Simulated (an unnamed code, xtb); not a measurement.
Relative energy of two isomers of C4H6GeS2

Structure a is `Sc1ccs[c]1[GeH3]`, a singlet and structure b is `C#[C][GeH]1[S]CC[S]1`, a singlet. Both are isolated molecules in the gas phase, relaxed with PBE0-D3(BJ)/def2-SVP; the shapes shown needn't be the lowest conformers.

a (Å):

```xyz
13

C     1.3810   -0.9621   -1.5267
C     2.6795   -1.4986   -1.7735
C     2.8424   -2.7332   -1.2055
C     0.5700   -1.8007   -0.7867
Ge   -1.2531   -1.4646   -0.2102
S     0.7947    0.5840   -2.1714
S     1.4199   -3.2434   -0.3906
H     1.3779    1.3819   -1.2472
H     3.4451   -0.9813   -2.3524
H     3.7232   -3.3740   -1.2323
H    -1.2971   -0.2049    0.6681
H    -2.1753   -1.2945   -1.4256
H    -1.6984   -2.6869    0.6137
```

b (Å):

```xyz
13

C    -0.7776    1.4104    0.8609
C     0.0310    1.0114    0.0445
C     1.5528   -2.5862   -1.3780
C     2.9669   -2.1085   -1.1186
Ge    1.2875    0.3858   -1.2340
S     0.5956   -1.3895   -2.3788
S     3.0127   -0.5401   -0.1746
H    -1.4927    1.7610    1.5842
H     1.6365    1.5402   -2.1824
H     1.5662   -3.5157   -1.9690
H     1.0261   -2.7847   -0.4323
H     3.5166   -1.9886   -2.0643
H     3.5063   -2.8378   -0.4935
```

Question: Which of the two would you expect CCSD(T)/def2-SVP + ΔMP2/def2-TZVPP electronic energies to favour?

Answer: Structure b; the calculation gives E(b) − E(a) = −25.1 kJ/mol.

How the difference moves with the method:

```csv
level,geometry,E(b) − E(a) (kJ/mol),departure from the last row (kJ/mol),"job, with rough time for the two"
GFN2-xTB,GFN2-xTB,−12.6,+12.5,optimisation
HF/STO-3G,GFN2-xTB,−53.7,−28.7,"single point, 0.66 s"
r2SCAN-D4/def2-SVP,GFN2-xTB,−0.6,+24.5,"single point, 5.4 s"
PBE0-D3(BJ)/def2-SVP,PBE0-D3(BJ)/def2-SVP,+3.3,+28.4,"optimisation, 1.8 min"
HF/def2-SVP,PBE0-D3(BJ)/def2-SVP,−44.7,−19.6,part of the CCSD(T) run
MP2/def2-SVP,PBE0-D3(BJ)/def2-SVP,−0.6,+24.5,part of the CCSD(T) run
CCSD(T)/def2-SVP,PBE0-D3(BJ)/def2-SVP,−8.3,+16.8,single point
CCSD(T)/def2-SVP + ΔMP2/def2-TZVPP,PBE0-D3(BJ)/def2-SVP,−25.1,,"single point, 1.9 min"
```

As drawn, b has 1 C≡C, 2 Ge–S, 1 C–S, 1 C–C, 3 C–H in place of 3 C∷C, 2 C∷S, 1 S–H, 2 Ge–H (∷ is an aromatic bond). Structure a has a 5-membered ring (with an aromatic ring), b a 5-membered ring.

PBE0-D3(BJ)/def2-SVP puts the two in the other order. r2SCAN-D4/def2-SVP, MP2/def2-SVP find them nearly level. The largest departure from CCSD(T)/def2-SVP + ΔMP2/def2-TZVPP is that of HF/STO-3G, 28.7 kJ/mol. The last row adds to CCSD(T) the change of the MP2 difference between the two basis sets, here −16.8 kJ/mol, a large step that makes the value less sure.

With thermal terms from frequencies at re-optimised GFN2-xTB minima (ideal gas, soft modes damped towards free rotors, one conformer each, 298.15 K, 1 atm): on the last row, ΔE + ΔZPE = −6.3, ΔH = −5.9, ΔG = −5.3 kJ/mol.

The correlated steps freeze 23 core orbitals; the filled d shell of Ge is correlated, in a basis made for valence electrons. Programs: unnamed code, xtb 6.7.1; the last row on 4 threads of Arm Neoverse V1 on a shared host.
